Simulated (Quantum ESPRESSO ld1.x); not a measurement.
The run below uses ld1.x (Quantum ESPRESSO 7.5).

```
 &input
    atom='Nb',
    iswitch=1,
    rel=2,
    dft='PBE',
    config='[Kr] 4d4 5s0 5p0',
    rel_dist='average',
    verbosity='high',
    lsmall=.true.,
    prefix='ld1',
    max_out_wfc=37,
    file_charge='ld1.rho',
 /
```

It prints (banner and zero overlaps left out):

```
     Program LD1 v.7.5 starts

     --------------------------- All-electron run ----------------------------

     dirac relativistic calculation

     atomic number is 41.00
     dft =PBE   lsd =0 sic =0 latt =0  beta=0.20 tr2=1.0E-14
     Exchange-correlation= PBE
                           (   1   4   3   4   0   0   0)
     mesh =2041 r(mesh) = 100.12585 a.u. xmin = -8.00 dx = 0.00800
     1 Ry =  13.60569312 eV, c = 137.03599908

     n l j   nl                  e(Ry)          e(Ha)          e(eV)
     Spin orbit split results
     1 0 0.5 1S 1( 2.00)   -1382.241027508    -691.120513754 -18806.3472423
     2 0 0.5 2S 1( 2.00)    -193.702265816     -96.851132908  -2635.4535859
     2 1 0.5 2P 1( 2.00)    -177.797032895     -88.898516448  -2419.0518678
     2 1 1.5 2P 1( 4.00)    -170.757154616     -85.378577308  -2323.2694443
     3 0 0.5 3S 1( 2.00)     -32.710385191     -16.355192596   -445.0474629
     3 1 0.5 3P 1( 2.00)     -26.722152542     -13.361076271   -363.5734071
     3 1 1.5 3P 1( 4.00)     -25.581982152     -12.790991076   -348.0605986
     4 0 0.5 4S 1( 2.00)      -4.761189586      -2.380594793    -64.7792844
     4 1 0.5 4P 1( 2.00)      -3.115098639      -1.557549319    -42.3830761
     4 1 1.5 4P 1( 4.00)      -2.961575258      -1.480787629    -40.2942841
     3 2 1.5 3D 1( 4.00)     -15.010623203      -7.505311601   -204.2299329
     3 2 2.5 3D 1( 6.00)     -14.798390086      -7.399195043   -201.3423542
     4 2 1.5 4D 1( 1.60)      -0.691555317      -0.345777659     -9.4090894
     4 2 2.5 4D 1( 2.40)      -0.679287115      -0.339643558     -9.2421720
     5 0 0.5 5S 1( 0.00)      -0.692354475      -0.346177237     -9.4199625
     5 1 0.5 5P 1( 0.00)      -0.430560622      -0.215280311     -5.8580757
     5 1 1.5 5P 1( 0.00)      -0.419102272      -0.209551136     -5.7021769
     Averaged results
     1 0     1S 1( 2.00)   -1382.241027508    -691.120513754 -18806.3472423
     2 0     2S 1( 2.00)    -193.702265816     -96.851132908  -2635.4535859
     2 1     2P 1( 6.00)    -173.103780709     -86.551890355  -2355.1969188
     3 0     3S 1( 2.00)     -32.710385191     -16.355192596   -445.0474629
     3 1     3P 1( 6.00)     -25.962038949     -12.981019474   -353.2315348
     4 0     4S 1( 2.00)      -4.761189586      -2.380594793    -64.7792844
     4 1     4P 1( 6.00)      -3.012749719      -1.506374859    -40.9905481
     3 2     3D 1(10.00)     -14.883283333      -7.441641666   -202.4973857
     4 2     4D 1( 4.00)      -0.684194396      -0.342097198     -9.3089390
     5 0     5S 1( 0.00)      -0.692354475      -0.346177237     -9.4199625
     5 1     5P 1( 0.00)      -0.422921722      -0.211460861     -5.7541432

     final scf error:  1.4E-15 reached in  33 iterations

     Etot =   -7639.735878 Ry,   -3819.867939 Ha, -103943.901892 eV

     Ekin =    7908.299451 Ry,    3954.149726 Ha,  107597.895461 eV
     Encl =  -18431.375846 Ry,   -9215.687923 Ha, -250771.643591 eV
     Eh   =    3120.844879 Ry,    1560.422440 Ha,   42461.257709 eV
     Exc  =    -237.504362 Ry,    -118.752181 Ha,   -3231.411470 eV

     normalization and overlap integrals

     s(1S/1S) =  1.000000  <r> =   0.0361  <r2> =    0.0018  r(max) =   0.0234
     LC norm =  0.97767349 + SC norm =  0.02232651 =  1.00000000
     s(2S/2S) =  1.000000  <r> =   0.1577  <r2> =    0.0294  r(max) =   0.1330
     LC norm =  0.99544435 + SC norm =  0.00455565 =  1.00000000
     s(2P/2P) =  1.000000  <r> =   0.1346  <r2> =    0.0222  r(max) =   0.1038
     LC norm =  0.99544133 + SC norm =  0.00455867 =  1.00000000
     s(2P/2P) =  1.000000  <r> =   0.1391  <r2> =    0.0236  r(max) =   0.1080
     LC norm =  0.99558422 + SC norm =  0.00441578 =  1.00000000
     s(3S/3S) =  1.000000  <r> =   0.4430  <r2> =    0.2251  r(max) =   0.3947
     LC norm =  0.99880118 + SC norm =  0.00119882 =  1.00000000
     s(3P/3P) =  1.000000  <r> =   0.4386  <r2> =    0.2243  r(max) =   0.3823
     LC norm =  0.99885482 + SC norm =  0.00114518 =  1.00000000
     s(3P/3P) =  1.000000  <r> =   0.4491  <r2> =    0.2349  r(max) =   0.3916
     LC norm =  0.99889322 + SC norm =  0.00110678 =  1.00000000
     s(4S/4S) =  1.000000  <r> =   1.1604  <r2> =    1.5281  r(max) =   1.0309
     LC norm =  0.99974035 + SC norm =  0.00025965 =  1.00000000
     s(4P/4P) =  1.000000  <r> =   1.2833  <r2> =    1.8914  r(max) =   1.1079
     LC norm =  0.99978586 + SC norm =  0.00021414 =  1.00000000
     s(4P/4P) =  1.000000  <r> =   1.3147  <r2> =    1.9858  r(max) =   1.1348
     LC norm =  0.99979461 + SC norm =  0.00020539 =  1.00000000
     s(3D/3D) =  1.000000  <r> =   0.4310  <r2> =    0.2241  r(max) =   0.3337
     LC norm =  0.99900738 + SC norm =  0.00099262 =  1.00000000
     s(3D/3D) =  1.000000  <r> =   0.4345  <r2> =    0.2276  r(max) =   0.3364
     LC norm =  0.99901852 + SC norm =  0.00098148 =  1.00000000
     s(4D/4D) =  1.000000  <r> =   2.0468  <r2> =    5.1506  r(max) =   1.4776
     LC norm =  0.99990637 + SC norm =  0.00009363 =  1.00000000
     s(4D/4D) =  1.000000  <r> =   2.0701  <r2> =    5.2709  r(max) =   1.5014
     LC norm =  0.99990826 + SC norm =  0.00009174 =  1.00000000
     s(5S/5S) =  1.000000  <r> =   3.3984  <r2> =   13.0863  r(max) =   2.9166
     LC norm =  0.99996603 + SC norm =  0.00003397 =  1.00000000
     s(5P/5P) =  1.000000  <r> =   4.2781  <r2> =   20.8054  r(max) =   3.6489
     LC norm =  0.99997874 + SC norm =  0.00002126 =  1.00000000
     s(5P/5P) =  1.000000  <r> =   4.3682  <r2> =   21.6721  r(max) =   3.7375
     LC norm =  0.99997951 + SC norm =  0.00002049 =  1.00000000

     LC charge = 39.89834164 + SC charge =  0.10165836 = 40.00000000

     ------------------------ End of All-electron run ------------------------
```

Run on one thread of a shared host, so times are rough (Intel(R) Xeon(R) Processor @ 2.60GHz): 0.67 s of CPU time, 1.5 s wall, 33 iterations on 2041 mesh points.
